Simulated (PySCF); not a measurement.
Al(H)2(Me)(OH2) (CH₇AlO), SMILES O.[CH3][AlH2] (of its parts, which are bonded in the computed structure), neutral, multiplicity 1. Geometry: B3LYP-D3(BJ)/def2-SVP.

Level of theory: B3LYP-D3(BJ)/def2-SVP in PySCF.

Harmonic wavenumbers (cm⁻¹): 83, 100, 147, 328, 369, 401, 430, 579, 634, 697, 755, 767, 804, 1217, 1432, 1433, 1602, 1836, 1852, 3005, 3083, 3093, 3773, 3864. Rotational constants (GHz): 14.49, 5.135, 4.208; symmetry number 1.

Problem. Work out the zero-point energy and the ideal-gas rigid-rotor harmonic-oscillator thermochemistry at 298.15 K and 1 atm.

Solution. ZPE = ½ Σ hcν = ½ × 32286 cm⁻¹ = 193.11 kJ/mol. H − E(el) = 214.02 kJ/mol. Entropy in J/(mol K): translation 160.23, rotation 102.27, vibration 67.42, total 329.92. G − E(el) = 115.65 kJ/mol. Cp = 105.52 J/(mol K). Modes under 150 cm⁻¹ make the vibrational entropy uncertain.
